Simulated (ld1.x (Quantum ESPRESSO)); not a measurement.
**Pseudopotential generation for antimony: PAW, LDA (PZ), scalar-relativistic.**

ld1.x (Quantum ESPRESSO) 7.5 input, shortened:

```
&input
   title='Sb', zed=51., rel=1, dft='PZ', iswitch=3,
   config='[Kr] 4d10 5s1 5p4'
 /
 &inputp
   pseudotype=3, lpaw=.true., tm=.true., lloc=-1, rcloc=1.55,
   nlcc=.true., new_core_ps=.true., rcore=1.35,
   which_augfun='PSQ', rmatch_augfun=1.00
 /
6
5S  1  0   1.00   0.00  1.60  1.90  0.0
5S  1  0   0.00  -0.55  1.60  1.90  0.0
5P  2  1   4.00   0.00  1.55  1.85  0.0
5P  2  1   0.00   1.20  1.55  1.85  0.0
4D  3  2  10.00   0.00  1.20  1.30  0.0
4D  3  2   0.00  -0.30  1.20  1.30  0.0
 &test
   configts(1)='4d10 5s1 5p4'
 /
```

All-electron outer shells of the reference configuration (LDA (PZ), scalar-relativistic, ld1.x):

```csv
shell,level (eV),outermost node (bohr),outermost maximum (bohr)
4s,-149.94,0.39,0.73
4p,-103.04,0.39,0.76
4d,-34.94,0.38,0.84
5s,-13.89,0.95,1.88
5p,-5.57,1.04,2.29
```

(1) Does this generation succeed?

Answers

(1) No. ld1.x (Quantum ESPRESSO) 7.5 stopped with "new_paw_hamiltonian: negative rho": the spherical valence density built from the smooth waves and the augmentation charge turned negative at some radius.

The calculation behind this lasted 0.92 s of wall time on one thread (processor not recorded).
